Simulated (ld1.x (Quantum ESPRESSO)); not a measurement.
Which setting gave this result? (Bk (Z = 97), ultrasoft)

Base potential:

```
Element                 : berkelium (Bk)
Generator               : ld1.x (Quantum ESPRESSO) 7.5
Type                    : ultrasoft
Functional              : PBEsol
Relativity              : scalar-relativistic
Frozen core             : [Xe] 4f14 5d10
Valence charge          : 19
Reference configuration : 5f9 6s2 6p6 6d0 7s0 7p0 (charge +2)
Partial waves           : 6s (bound): rcut 2.40, rcutus 2.65 bohr; 7s (bound, empty): rcut 2.40, rcutus 2.65 bohr; 6p (bound): rcut 3.00, rcutus 3.30 bohr; 7p (bound, empty): rcut 3.00, rcutus 3.30 bohr; 6d (bound, empty): rcut 3.15, rcutus 3.95 bohr; 6d channel at 4.3 Ry: rcut 3.15, rcutus 3.95 bohr; 5f (bound): rcut 1.45, rcutus 1.60 bohr; 5f channel at 0.05 Ry: rcut 1.45, rcutus 1.60 bohr
Local potential         : all-electron potential smoothed inside 2.45 bohr (lloc = -1)
Core correction         : Bessel-smoothed model core inside 1.20 bohr
Augmentation charge     : PSQ, inside the norm-conserving radii
```

Cutoffs, loose and tight: the cutoffs (Ry, on a coarse ladder) from which the occupation-weighted sum of valence levels, in a spherical-Bessel basis at the reference potential, stays within 10 and 1 mRy of its value at 400 Ry. They do not see the model core or the augmentation charge, which bear on the density cutoff. Test errors are all-electron minus pseudo excitation energies from the reference, over the configurations 5f9 6s2 6p6 6d0 7s2 7p0; 5f9 6s2 6p6 6d0 7s1 7p0; 5f8 6s2 6p6 6d0 7s0 7p0; 5f9 6s2 6p6 6d0 7s1 7p1; 5f9 6s2 6p6 6d1 7s0 7p0; 5f8 6s2 6p6 6d1 7s1 7p0; 5f9 6s2 6p6 6d0 7s0 7p2; variants that change the core or the reference have their own tests.

Only the f radius is moved:

```tsv
f radius (bohr)	cutoff, loose	cutoff, tight	bound ghosts	largest test error (meV)
1.08	160 Ry	260 Ry	none	test run stopped at test 1 of 7 (negative rho)
1.18	140 Ry	230 Ry	none	test run stopped at test 1 of 7 (negative rho)
1.4	100 Ry	160 Ry	none	test run stopped at test 1 of 7 (negative rho)
1.56	80 Ry	120 Ry	none	test run stopped at test 1 of 7 (negative rho)
1.68	70 Ry	100 Ry	none	test run stopped at test 1 of 7 (negative rho)
1.88	45 Ry	70 Ry	none	test run stopped at test 1 of 7 (negative rho)
2.26	25 Ry	45 Ry	none	test run stopped at test 1 of 7 (negative rho)
2.42	25 Ry	35 Ry	none	test run stopped at test 1 of 7 (negative rho)
```

Q: One more run gave cutoff, loose: 30 Ry; cutoff, tight: 50 Ry; bound ghosts: none; largest test error (meV): test run stopped at test 2 of 7 (negative rho), 1 before it not solved. Which value of the f radius was used?

A: 2.1 bohr. The tight cutoff moves one way along this sweep, from 260 Ry at 1.08 to 35 Ry at 2.42 bohr, which places the run between 1.88 and 2.26 bohr.

Run times: 10 timed runs behind this needed 2.3 to 2.7 s of wall time each (median 2.5 s), on one thread (processor not recorded).
